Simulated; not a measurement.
All-electron atom: neutral tennessine in [Rn] 5f14 6d10 7s2 7p5 (a chosen configuration; the ground configuration is not known). Method: Dirac Kohn-Sham, LDA (Slater exchange, Perdew-Wang correlation), spin-unpolarised, spherical densities, finite nucleus; open shells are shared between the two j in proportion to 2j + 1; Fermi nuclear charge, rms radius 6.13 fm (estimated from 0.836 A^(1/3) + 0.57 fm); computed with a radial shooting solver on a logarithmic mesh with Libxc functionals.

Normalised radial functions P(r) = r R(r) (large component), r in bohr:

```
   r/bohr * 7p3/2 (the largest magnitude, 0.639, reaches the edge; | marks zero)
0.0005919                             *
0.0008151                             *
 0.001122                             *
 0.001546                             *
 0.002129                             *
 0.002932                             *
 0.004037                             |*
 0.005604                             |*
 0.007718                             |*
  0.01063                             | *
  0.01464                             |  *
  0.02016                             |  *
  0.02776                             |  *
  0.03823                             | *
  0.05264                            *|
   0.0725                         *   |
  0.09984                         *   |
   0.1375                             | *
   0.1893                             |     *
   0.2607                             | *
   0.3591                      *      |
   0.4945                       *     |
    0.681                             |      *
   0.9453                             |           *
    1.302                            *|
    1.793          *                  |
    2.469  *                          |
      3.4      *                      |
    4.682               *             |
    6.448                        *    |
     8.88                            *|
```

7p3/2: eigenvalue -4.991 eV, 5 radial nodes at r = 0.0459, 0.127, 0.279, 0.576, 1.29 bohr, <r> = 3.14 bohr, 90 % of the charge inside 4.70 bohr.

Cost: the run behind this took 0.17 s of wall time on one thread (processor not recorded).
